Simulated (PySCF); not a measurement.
H$_{6}$Cl$_{2}$N$_{2}$Si$_{2}$, singlet, geometry from GFN2-xTB; CASSCF(2,3)/STO-3G (PySCF).

Starting point, a job that works:

Input for PySCF:
```python
from pyscf import gto, scf, mcscf
import numpy

mol = gto.M(
    atom='''
Si    0.870369    0.323116    0.443882
Cl    1.422960   -1.605590    0.394121
Cl    2.019993    1.419299   -0.797277
N    -0.737541    0.455174   -0.127869
Si   -2.172612   -0.375905    0.418412
N    -3.341803    0.073328   -0.760763
H     1.065300    0.802652    1.804347
H    -0.937572    1.270078   -0.686203
H    -1.807887   -1.788936    0.529810
H    -2.649170    0.162987    1.692158
H    -3.114921   -0.047068   -1.735939
H    -4.299134   -0.193246   -0.602212
''',
    basis='sto-3g',
    charge=0,
    spin=0,
    verbose=4,
)

mf = scf.RHF(mol)
mf.kernel()
mc = mcscf.CASSCF(mf, 3, 2)
mc.fix_spin_(ss=0.0)
mc.kernel()
occ = numpy.linalg.eigvalsh(mc.fcisolver.make_rdm1(mc.ci, mc.ncas, mc.nelecas))[::-1]
ss = mc.fcisolver.spin_square(mc.ci, mc.ncas, mc.nelecas)[0]
print('natural occupations', occ.round(4), ' <S^2>', round(ss, 4))
```

It converges to -1591.52142 Eh.

Edit:
```diff
 mf.kernel()
-mc = mcscf.CASSCF(mf, 3, 2)
+mc = mcscf.CASSCF(mf, 2, 3)
 mc.fix_spin_(ss=0.0)
```

Predict the outcome of the edited job.

The numbers of orbitals and electrons are swapped; PySCF takes orbitals first. The run stops with an error: `AssertionError`.

Edit:
```diff
 mc.fix_spin_(ss=0.0)
+mc.max_cycle_macro = 1
 mc.kernel()
```

Predict the outcome of the edited job.

max_cycle_macro is too small. The run doesn't converge: `1-step CASSCF not converged,   1 macro (  7 JK   2 micro) steps`.

Edit:
```diff
 mf.kernel()
-mc = mcscf.CASSCF(mf, 3, 2)
+mc = mcscf.CASSCF(mf, 53, 2)
 mc.fix_spin_(ss=0.0)
```

What happens when this is run?

The active space reaches past the basis. The run stops with an error: `AssertionError`.
